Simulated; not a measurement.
The same redistribution along the group B, Al, In.

Program: an electronic-structure code. Geometries: PBE0-D4/def2-TZVP. ΔE: electronic, gas phase. CBS: MP2 limit from def2 TZ/QZ plus the TZ coupled-cluster correction, frozen cores. This one scheme is used for every species. Elements past krypton have def2 core potentials. For In outer-core shells are correlated without core-valence functions, which leaves a few kJ/mol of doubt a bond. One conformer a species, not always the lowest.

```
                                                                          reaction  CCSD(T)/CBS(def2) (kcal/mol)
                     `OB(O)O[SiH3]` + `COC[SiH2]F` → `COB(O)O[SiH3]` + `OC[SiH2]F`                             ?
`[OH][Al]([OH])[O][SiH3]` + `COC[SiH2]F` → `C[O][Al]([OH])[O][SiH3]` + `OC[SiH2]F`                           4.0
`[OH][In]([OH])[O][SiH3]` + `COC[SiH2]F` → `C[O][In]([OH])[O][SiH3]` + `OC[SiH2]F`                           4.1
```

Problem. Fill in the missing values. (Best estimate.)

Solution. The program gave: `OB(O)O[SiH3]` + `COC[SiH2]F` → `COB(O)O[SiH3]` + `OC[SiH2]F`: +5.2 kcal/mol.

Largest T1 diagnostic: 0.016, for `[OH][In]([OH])[O][SiH3]`.

Wall-clock times of runs on species here: PBE0-D4/def2-TZVP vibrational analysis (4 runs), 93 s to 2.9 min each. They ran on 2 to 4 threads of AMD EPYC 7R13 or Arm Neoverse V1, plus one NVIDIA H100 GPU for one of the runs. Shared hosts and GPUs; development build.
